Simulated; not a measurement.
Computed with an electronic-structure code on PBE0-D4/def2-TZVP structures; ΔE is electronic, products minus reactants. CBS: MP2 limit from def2 TZ/QZ plus the TZ coupled-cluster correction, frozen cores. This one scheme is used for every species. Functionals use def2-TZVPP. B3LYP here is the variant with VWN-RPA as its local correlation; programs differ in this. Each species was taken in one conformer, which may not be the lowest.

Consider the ligand exchange at the Si–N bond: `C=C[SiH2]N[SiH](Cl)Cl` + `N[SiH3]` → `C=C[SiH2]N[SiH3]` + `N[SiH](Cl)Cl`.

| level | ΔE (kcal/mol) |
| --- | --- |
| r2SCAN-D4 | 0.0 |
| B3LYP-D4 | 0.5 |
| ωB97M-V | 0.2 |
| B2PLYP | -1.2 |
| HF/def2-TZVPP | -2.4 |
| CCSD/def2-TZVPP | -0.4 |
| SCS-MP2/def2-QZVPP | -0.3 |
| CCSD/CBS(def2) | -0.4 |

Problem. What does CCSD(T)/CBS give? (Estimate.)

Solution. Computed: -0.1 kcal/mol. The listed levels differ from it by 0.1, 0.6, 0.3, -1.1, -2.3, -0.3, -0.2, -0.3 kcal/mol.

Largest T1 diagnostic among the species: 0.011.

The D4 term adds +2.5 kcal/mol with B3LYP and +1.5 kcal/mol with PBE0; it sums over pairs of atoms, weighted by their polarisabilities, and B3LYP, whose exchange is more repulsive, gets the larger term. In def2-TZVPP, CCSD(T) changes the Hartree–Fock value by +2.4 kcal/mol (the triples alone add +0.4 kcal/mol) and MP2 changes it by +2.7 kcal/mol.

CCSD(T)/CBS has its own doubt, a few kJ/mol and more with outer-core shells, so smaller differences from it don't rank the levels.

Wall-clock times of runs on species here (7 to 14 atoms): PBE0-D4/def2-TZVPP single point (4 runs), 0.6 to 5.5 s each on 2 to 4 threads, plus one NVIDIA H100 GPU for one of the runs; PBE0-D4/def2-TZVP vibrational analysis (3 runs), 15 s to 3.1 min each on 2 to 4 threads. They ran on AMD EPYC 7R13 or Arm Neoverse V2. The hosts and some GPUs were shared, so the times are rough. The program was a development build.
